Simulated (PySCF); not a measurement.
**Inner-shell spinors of the heavy atoms in SMILES N#[C][Ga], CGaN**

Geometry (Å), atoms numbered from 1 in this order:
```xyz
3

N    -1.411   -0.400    0.096
C    -0.290   -0.094    0.010
Ga    1.707    0.459   -0.126
```

Calculated values (PySCF 2.14.0): core levels, PBE0/pcJ-2 (dyall-v3z on Ga), gas phase, Gaussian nuclear model, PBE0-D3(BJ)/def2-SVP geometry.

Spinor energies are not binding energies: they lack relaxation and carry the functional's self-interaction error, while the splittings of deep shells compare well with spectra.

Task: List the spinor energies −ε of Ga3 between 25 eV and 9 keV with their spin–orbit splittings (2c X2C, spin–orbit coupling included (SNSO)).

Result: 
```csv
shell,−ε (eV),splitting (eV)
2s,1282.1,
2p1/2,1133.7,27.60
2p3/2,1106.1,
3s,156.82,
3p1/2,108.39,3.70
3p3/2,104.69,
```

Task: What binding energies does ΔSCF with one localised hole give?

Result: 
```tsv
atom	line	binding energy (eV)	−ε less binding energy (eV)	partner line (eV)
Ga3	2p3/2	1122.31	-16.26	2p1/2 1149.91
```

−ε falls short of the binding energy where the functional's self-interaction lifts the orbital by more than relaxation lowers the ion. The partner line adds the orbital splitting. Absolute values are off by a few eV, shifts between compounds are better.

Run time: the PySCF run behind this (3 atoms in its input) took 40 s of wall time on one thread of Arm Neoverse V1, with a peak memory of 0.84 GiB. The host was shared with other jobs.
